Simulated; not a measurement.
Consider the substitution at a C–Sn bond: `C[CH]([SiH3])[SnH3]` + `BO` → `BOC(C)[SiH3]` + `[SnH4]`.

Gas-phase electronic energies from the program, PBE0-D4/def2-TZVP geometries. CCSD(T)/CBS adds triple-zeta CCSD(T) − MP2 to the extrapolated MP2 energy (def2 sets, frozen cores). This one scheme is used for every species. Functionals use def2-TZVPP. B3LYP here is the variant with VWN-RPA as its local correlation; programs differ in this. def2 core potentials past Kr. For Sn outer-core shells are correlated without core-valence functions, which leaves a few kJ/mol of doubt a bond. Each species was taken in one conformer, which may not be the lowest.

**Question.** Is it downhill or uphill in electronic energy at CCSD(T)/CBS, and by how much? (An estimate is asked.)

**Answer.** The program gave: Uphill: ΔE = +19.0 kcal/mol.

**Question.** What do these levels give: B3LYP-D4, ωB97M-V, r2SCAN, PBE0, SCS-MP2/def2-TZVPP, MP2/CBS(def2)? (Estimate.)

**Answer.** The program gave: B3LYP-D4 14.5, ωB97M-V 15.6, r2SCAN 15.2, PBE0 15.4, SCS-MP2/def2-TZVPP 18.1, MP2/CBS(def2) 22.2 kcal/mol.

Largest T1 diagnostic among the species: 0.014.

From PBE to PBE0 (25 % exact exchange), in def2-TZVPP and without D4, ΔE moves by +0.7 kcal/mol. The D4 term adds +1.4 kcal/mol with B3LYP and +0.7 kcal/mol with PBE0; it sums over pairs of atoms, weighted by their polarisabilities, and B3LYP, whose exchange is more repulsive, gets the larger term.

Wall times of runs on species here (5 to 14 atoms): PBE0-D4/def2-TZVPP single point (4 runs), 0.6 to 3 s each on 2 to 4 threads, plus one NVIDIA H100 GPU for one of the runs; PBE0-D4/def2-TZVP vibrational analysis (2 runs), 13 to 22 s each on 2 threads. They ran on AMD EPYC 7R13 or Arm Neoverse V2 (where recorded). Some hosts and some GPUs were shared, so the times are rough. The program was a development build.
